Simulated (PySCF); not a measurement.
## Po⁻ (polonium, charge -1) across methods

[Xe] 4f14 5d10 6s2 6p5, 2P determinant. Calculation: PySCF 2.14, in def2-QZVPPD with the def2 core potential (60 electrons) (8s7p5d4f1g, 91 functions); a scalar-relativistic core potential.

```tsv
method	E (hartree)	mean ε 6s β (eV)	mean ε 6p α (eV)	mean ε 6p β (eV)	Σ⟨r²⟩ (bohr²)	⟨S²⟩
M06-2X	-237.7358	-12.641	-1.683	-0.844	89.33	0.761
r2SCAN0	-237.9198	-11.457	-0.851	-0.180	90.83	0.757
r2SCAN	-237.9715	-10.122	-0.033	0.583	91.79	0.757
LDA	-237.5693	-10.222	0.085	0.567	93.28	0.752
PBE	-237.8845	-9.906	0.183	0.695	94.00	0.754
PBE0	-237.8670	-11.246	-0.667	-0.074	91.78	0.754
wB97X-V	-237.8356	-13.863	-2.573	-2.043	90.32	0.753
PBEsol	-237.6530	-9.960	0.188	0.707	93.27	0.753
UHF	-236.76049	-14.496	-2.789	-1.850	91.42	0.762
```

Energies and moments cover only the electrons outside the core potential. Spin-orbit coupling, absent here, splits the open shell strongly.

The highest occupied level is positive at r2SCAN, LDA, PBE, PBEsol: only the finite basis holds that electron, which in a density functional comes from self-interaction.
